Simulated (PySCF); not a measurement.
C₇H₇OPS.
Z-matrix (Å and degrees, PBE0-D3(BJ)/def2-SVP geometry), rows numbered from 1:
```
C 
S   1  1.7979
C   2  1.7561  1  104.31
C   3  1.4024  2  123.37  1    -0.62
C   4  1.3905  3  122.13  2   179.79
C   5  1.3946  4  125.05  3    -0.14
C   6  1.4768  5  118.08  4  -179.57
O   7  1.2053  6  125.26  5   178.93
P   6  1.7540  5  124.03  4     0.31
C   3  1.4059  2  114.89  1   179.37
H   1  1.0996  2  111.85  3    62.74
H   1  1.0985  2  105.41  3  -179.36
H   1  1.0997  2  111.77  3   -61.54
H   4  1.0898  3  119.87  2    -0.18
H   5  1.0973  4  117.50  3  -180.00
H   7  1.1232  6  113.85  5    -0.93
H  10  1.0967  3  117.05  2     0.19
```

Computed with PySCF 2.14.0, PBE0-D3(BJ)/def2-SVP geometry optimisation, gas phase.

Take the most abundant isotopes and a rigid rotor. The values belong to one conformer with, in the numbering `[CH3:1][S:2][c:3]1[cH:4][cH:5][c:6]([CH:7]=[O:8])[p:9][cH:10]1`, C1–S2–C3–C4 -1°, C5–C6–C7–O8 179°.

What are A, B and C (MHz)?

Ia = 173.61, Ib = 998.37, Ic = 1168.65 u·Å²; 505379 MHz·u·Å²/I gives A = 2911, B = 506.2, C = 432.4 MHz.

What kind of rotor is it?

A near-prolate asymmetric top. Ray's parameter κ = (2B − A − C)/(A − C) = -0.940; −1 is the prolate and +1 the oblate limit.

What does the inertial defect say?

Not planar: Δ = Ic − Ia − Ib = -3.33 u·Å². For a rigid frame Δ = −2 Σ m c², so Σ m c² = 1.66 u·Å² lies off the ab plane: 1.64 from hydrogen and 0.02 from heavier atoms. The atom farthest from that plane is 0.92 Å away.

Give the coordinates in the principal-axis frame, origin at the centre of mass.

The sense of each axis is arbitrary; atoms in the order of the calculation.
```csv
atom,mass (u),a (Å),b (Å),c (Å)
C1,12.000,3.702,1.105,-0.018
S2,31.972,2.904,-0.506,-0.002
C3,12.000,1.186,-0.139,0.006
C4,12.000,0.676,1.167,0.012
C5,12.000,-0.689,1.428,0.014
C6,12.000,-1.690,0.457,0.008
C7,12.000,-3.096,0.908,0.001
O8,15.995,-4.059,0.183,-0.024
P9,30.974,-1.382,-1.270,0.003
C10,12.000,0.341,-1.263,0.005
H11,1.008,3.470,1.686,0.886
H12,1.008,4.780,0.897,-0.035
H13,1.008,3.442,1.680,-0.919
H14,1.008,1.360,2.017,0.016
H15,1.008,-1.004,2.479,0.019
H16,1.008,-3.215,2.025,0.019
H17,1.008,0.822,-2.248,0.003
```

List the rotational levels J(Ka,Kc) to J = 2 (MHz).

Above 0(0,0):
J = 1: 1(0,1) 939, 1(1,1) 3343, 1(1,0) 3417
J = 2: 2(0,2) 2814, 2(1,2) 5147, 2(1,1) 5368, 2(2,1) 12583, 2(2,0) 12585
Those of J = 1 are B + C, A + C and A + B.

Predict some low-J microwave lines.

The dipole components are |μa| = 4.92 D, |μb| = 3.05 D, |μc| = 0.03 D. Intensities carry the squares of the components, which stand as 1.00 : 0.38 : 0.00 (a : b : c). Some of the stronger lines:

| type | branch | J(Ka,Kc) | MHz | lower level (cm⁻¹) |
| --- | --- | --- | --- | --- |
| a | R | 1(0,1) ← 0(0,0) | 939 | 0.000 |
| a | R | 2(1,2) ← 1(1,1) | 1804 | 0.112 |
| a | R | 2(0,2) ← 1(0,1) | 1876 | 0.031 |
| a | R | 2(1,1) ← 1(1,0) | 1951 | 0.114 |
| b | Q | 1(1,0) ← 1(0,1) | 2479 | 0.031 |
| b | Q | 2(1,1) ← 2(0,2) | 2554 | 0.094 |
| b | R | 1(1,1) ← 0(0,0) | 3343 | 0.000 |
| b | R | 2(1,2) ← 1(0,1) | 4208 | 0.031 |
| b | Q | 2(2,0) ← 2(1,1) | 7216 | 0.179 |
| b | Q | 2(2,1) ← 2(1,2) | 7436 | 0.172 |
| b | R | 2(2,1) ← 1(1,0) | 9166 | 0.114 |
| b | R | 2(2,0) ← 1(1,1) | 9241 | 0.112 |

Stationary, but not proved a minimum. Zero-point vibration and centrifugal distortion are left out. A rigid rotor knows nothing of internal rotation, which can split or shift real lines.

Time and hardware: the PBE0-D3(BJ)/def2-SVP geometry optimisation behind this (17 atoms in its input) took 3.1 min of wall time on one thread of Arm Neoverse V1, with a peak memory of 0.8 GiB. The host was shared, so the time is rough.
